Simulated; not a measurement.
The numbers below are computed, except where a source is named.
Tl, configuration [Hg] 6p1. Code: a radial shooting solver on a logarithmic mesh with Libxc functionals. Model: scalar-relativistic Kohn-Sham, PBEsol, spin-polarised, spherical densities, finite nucleus; open shells are filled with parallel spins first (spin-orbit coupling, left out, can overturn this in heavy ions); Fermi nuclear charge, rms radius 5.4759 fm.

Radial electron density D(r) = 4 pi r^2 rho(r):

```
   r/bohr * D(r) (the largest magnitude, 149, reaches the edge; | marks zero)
0.0009955 |   *
 0.001371 |      *
 0.001873 |         *
 0.002579 |              *
 0.003524 |                     *
 0.004814 |                            *
  0.00663 |                                   *
 0.009057 |                                        *
  0.01247 |                                        *
  0.01704 |                                     *
  0.02347 |                                    *
  0.03206 |                                            *
  0.04415 |                                                      *
  0.06031 |                                                     *
  0.08306 |                                            *
   0.1135 |                                               *
   0.1563 |                                                  *
   0.2135 |                                 *
   0.2916 |                              *
   0.4016 |                                *
   0.5487 |                  *
   0.7556 |         *
    1.032 |      *
    1.422 |   *
    1.942 | *
    2.675 |*
    3.654 *
    5.032 *
    6.874 *
    9.467 *
    12.93 *
```

D(r) has 4 maxima, at r = 0.0108, 0.0506, 0.140, 0.359 bohr, and minima at 0.0210, 0.0900, 0.255 bohr, inside which lie 1.88, 11.00, 29.96 electrons.

Time and hardware: the calculation behind this took 0.37 s of wall time on one thread (processor not recorded).
